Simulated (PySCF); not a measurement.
## Löwdin shares of the frontier orbitals

C5H10B2Cl2.
Numbering: `[Cl:1][B:2]([Cl:3])[C@@H:4]1[BH:5][CH2:6][CH2:7][CH2:8][CH2:9]1` (hydrogens: H10 on C4; H11 on B5; H12, H13 on C6; H14, H15 on C7; H16, H17 on C8; H18, H19 on C9)

Structure used (PBE0-D3(BJ)/def2-SVP), in Å, numbered top down from 1:
```
atom  x, y, z in Å
Cl1    4.453    0.820    2.663
B2     4.743    1.066    0.945
Cl3    6.265    1.824    0.497
C4     3.697    0.643   -0.129
B5     3.115    1.989   -0.711
C6     1.612    2.352   -0.505
C7     0.695    1.207   -0.080
C8     1.382    0.255    0.893
C9     2.632   -0.383    0.293
H10    4.342    0.280   -0.956
H11    3.862    2.769   -1.259
H12    1.208    2.933   -1.351
H13    1.687    3.104    0.315
H14   -0.238    1.594    0.362
H15    0.389    0.638   -0.977
H16    0.681   -0.536    1.204
H17    1.656    0.799    1.814
H18    2.334   -0.963   -0.597
H19    3.053   -1.111    1.005
```

Level of theory: PySCF 2.14.0, density-fitted response routines, TDDFT PBE0/def2-SVPD, vertical, gas phase, core orbitals frozen in the response.

Frontier orbitals with the atoms that hold most of them (Löwdin shares over 4%, at most four atoms; ? is withheld):

```
orbital  ε (eV)                            atoms
 HOMO-3   -8.97    Cl3 48%, Cl1 8%, C9 8%, C4 8%
 HOMO-2   -8.88   Cl1 46%, Cl3 13%, C8 8%, C4 6%
 HOMO-1   -8.54                                ?
   HOMO   -8.14                                ?
   LUMO       ?  B2 25%, B5 21%, C4 14%, Cl1 11%
 LUMO+1   -0.36    B5 29%, B2 25%, Cl1 9%, C6 8%
 LUMO+2    0.15  B2 28%, B5 17%, Cl1 12%, Cl3 9%
```

Problem. Which atoms hold the HOMO-1, and with what shares?

Solution. B5 (bonded to 2 C and H) 19%; H11 (bonded to B) 15%; C6 (bonded to B, C and 2 H) 13%; C7 (bonded to 2 C and 2 H) 11%. By element: carbon 23% or more, boron 19% or more, hydrogen 15% or more.

Problem. Which atoms hold the HOMO, and with what shares?

Solution. C4 (bonded to 2 B, C and H) 16%; B5 (bonded to 2 C and H) 15%; C6 (bonded to B, C and 2 H) 15%; C7 (bonded to 2 C and 2 H) 8%. By element: carbon 39% or more, boron 15% or more.

Problem. What is the LUMO energy, and the HOMO–LUMO gap?

Solution. ε(LUMO) = -1.67 eV; the gap is 6.48 eV (0.2380 hartree).

Problem. How does S1 compare with the orbital gap of 6.48 eV?

Solution. S1 is at 5.14 eV (f = 0.032), 1.33 eV below the gap, made of HOMO→LUMO (95%). 

Problem. Give energy, strength and leading configuration of S1, S2 and S5, and follow the Löwdin shares of the leading atoms from the occupied to the empty orbital.

Solution. 
- S1 (5.14 eV, f 0.032), HOMO→LUMO (95%): C4 16% → 14%, B5 15% → 21%, B2 at most 9% → 25%
- S2 (5.44 eV, f 0.0020), HOMO-1→LUMO (94%): B5 19% → 21%, H11 15% → at most 11%, B2 at most 11% → 25%
- S5 (6.42 eV, f 0.029), HOMO→LUMO+1 (79%): C4 16% → at most 8%, B5 15% → 29%, B2 at most 9% → 25%

Löwdin shares depend on the basis, the more so with diffuse functions.

One conformer stands for the species.

Timing: the TDDFT PBE0/def2-SVPD run behind this (19 atoms in its input) took 16 min on one thread of Arm Neoverse N1, with a peak memory of 1.1 GiB. The host was shared with other jobs.
